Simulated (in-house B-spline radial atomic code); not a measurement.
Spin-orbit splittings of orbital energies (j = l + 1/2 less j = l - 1/2) and ratios of mean radii (lower j over upper j) along the 13-electron series, configuration [Ne] 3s2 3p1. Computed with a B-spline radial code for spherical atoms: Dirac-Hartree-Fock, average of the configuration, finite nuclei.

```
  ion   Z  splitting of 2p (eV)  radius ratio of 2p  splitting of 3p (eV)  radius ratio of 3p
Dy53+  66                827.48             0.91624                215.24              0.9533
Ho54+  67                885.84             0.91345                230.97              0.9517
Er55+  68                 947.5             0.91059                247.62             0.95006
Tm56+  69               1012.61             0.90768                265.23             0.94839
Yb57+  70               1081.32             0.90471                283.85             0.94668
Lu58+  71                1153.8             0.90168                303.51             0.94493
Hf59+  72               1230.23             0.89859                324.28             0.94314
Ta60+  73               1310.78             0.89543                 346.2             0.94131
 W61+  74               1395.64             0.89221                369.32             0.93944
Re62+  75                  1485             0.88892                 393.7             0.93753
Os63+  76               1579.06             0.88557                419.39             0.93558
Ir64+  77               1678.05             0.88215                446.47             0.93359
Pt65+  78               1782.19             0.87866                474.99             0.93155
Au66+  79                1891.7              0.8751                505.01             0.92946
Hg67+  80               2006.83             0.87147                536.61             0.92733
Tl68+  81               2127.84             0.86776                569.86             0.92516
Pb69+  82                  2255             0.86398                604.84             0.92293
Bi70+  83               2388.59             0.86013                641.62             0.92066
Po71+  84                2528.9             0.85619                680.29             0.91834
At72+  85               2676.26             0.85218                720.94             0.91596
Rn73+  86               2830.92             0.84809                763.64             0.91353
Fr74+  87               2993.33             0.84391                808.53             0.91105
Ra75+  88                3163.8             0.83965                855.68             0.90851
Ac76+  89               3342.76              0.8353                905.22             0.90591
Th77+  90               3530.46             0.83087                957.21             0.90326
Pa78+  91               3727.56             0.82634               1011.85             0.90054
```

With what power of Z does the column «splitting of 3p (eV)» change over this range?

A fit of the logarithm of its size against log Z from Z = 66 to 91 has slope 4.81. An unscreened hydrogenic electron would give 4 at low Z; screening and relativity both raise the apparent power.

Cost: 26 timed runs behind this needed 0.28 to 0.78 s of wall time each (median 0.43 s), on one thread (processor not recorded).
